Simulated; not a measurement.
Values are calculated unless marked as measured or tabulated.
The samarium ion Sm4+, 58 electrons, occupied as [Xe] 4f4. Code: a radial shooting solver on a logarithmic mesh with Libxc functionals. Model: Dirac Kohn-Sham, PBE, spin-unpolarised, spherical densities, finite nucleus; open shells fill j = l - 1/2 first; Fermi nuclear charge, rms radius 5.0819 fm.

Spin-orbit splittings of the eigenvalues, e(l+1/2) - e(l-1/2), with zeta = 2 splitting/(2l+1) and mean radii in bohr:

shell	occ.	splitting (eV)	zeta (eV)	<r> j=l-1/2	<r> j=l+1/2
2p	6	602.7	401.8	0.08074	0.08736
3p	6	122.0	81.34	0.2442	0.2570
3d	10	26.48	10.59	0.2287	0.2326
4p	6	27.08	18.06	0.5906	0.6189
4d	10	4.893	1.957	0.6576	0.6675
4f	4	0.6572	0.1878	0.8436	0.8513
5p	6	4.339	2.892	1.474	1.545
5d	0	0.5215	0.2086	1.985	2.012

The calculation behind this took 0.13 s (wall time) on one thread (processor not recorded).
